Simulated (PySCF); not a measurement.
C6H6O, SMILES C#CCC1=COC1. Atoms are numbered in the order given.

```xyz
13

C      2.3585    -0.9568    -1.6085
C      1.6284    -1.0177    -0.6443
C      0.7153    -1.0816     0.5032
C     -0.3307    -0.0170     0.4787
C     -0.7783     0.9735     1.2708
O     -1.7646     1.4786     0.4442
C     -1.3683     0.4457    -0.5216
H      3.0124    -0.9032    -2.4580
H      1.2925    -0.9975     1.4399
H      0.2487    -2.0854     0.5238
H     -0.5830     1.4101     2.2530
H     -2.2098    -0.2334    -0.7319
H     -0.9937     0.9035    -1.4501
```

Geometry optimised at B3LYP-D3(BJ)/def2-SVP. This is a generated structure with no PubChem entry under its InChIKey; it may be hypothetical. One conformer was computed; it need not be the lowest.

Calculation: TDDFT-B3LYP/def2-SVPD (PySCF).

Vertical excitations. 

Q: Estimate the UV-visible absorptions. (An estimate is asked for; the answer gives what the named calculation found.)

A: 
```
state  energy (eV)  λ (nm)      f                                                                    main pairs
-----  -----------  ------  -----  ----------------------------------------------------------------------------
S1            5.71     217  0.054                                              HOMO→LUMO+1 52 %, HOMO→LUMO 45 %
S2            5.95     208  0.044          HOMO→LUMO+2 46 %, HOMO→LUMO 22 %, HOMO→LUMO+1 15 %, HOMO→LUMO+3 12 %
S3            6.02     206  0.064                            HOMO→LUMO+2 38 %, HOMO→LUMO+1 30 %, HOMO→LUMO 25 %
S4            6.32     196  0.005                          HOMO→LUMO+3 69 %, HOMO→LUMO+2 12 %, HOMO→LUMO+4 12 %
S5            6.43     193  0.006                                                              HOMO−1→LUMO 59 %
S6            6.55     189  0.020                                                              HOMO→LUMO+4 69 %
S7            6.65     186  0.001                        HOMO−2→LUMO 33 %, HOMO→LUMO+5 32 %, HOMO−1→LUMO+2 20 %
S8            6.70     185  0.005                                            HOMO→LUMO+5 56 %, HOMO−2→LUMO 23 %
S9            6.80     182  0.001                                                            HOMO−2→LUMO+2 63 %
S10           7.09     175  0.027                                            HOMO→LUMO+6 71 %, HOMO→LUMO+7 12 %
T1            3.90     318      0                                                                HOMO→LUMO 84 %
T2            5.35     232      0  HOMO−1→LUMO+2 24 %, HOMO−2→LUMO 15 %, HOMO−1→LUMO+4 12 %, HOMO−2→LUMO+3 11 %
T3            5.66     219      0                                                              HOMO→LUMO+1 67 %
T4            5.76     215      0         HOMO→LUMO+2 40 %, HOMO→LUMO+1 8 %, HOMO−2→LUMO+4 8 %, HOMO−1→LUMO 8 %
```
Triplets are in the Tamm–Dancoff approximation, which puts them higher than full response would, so one can lie above its singlet here.
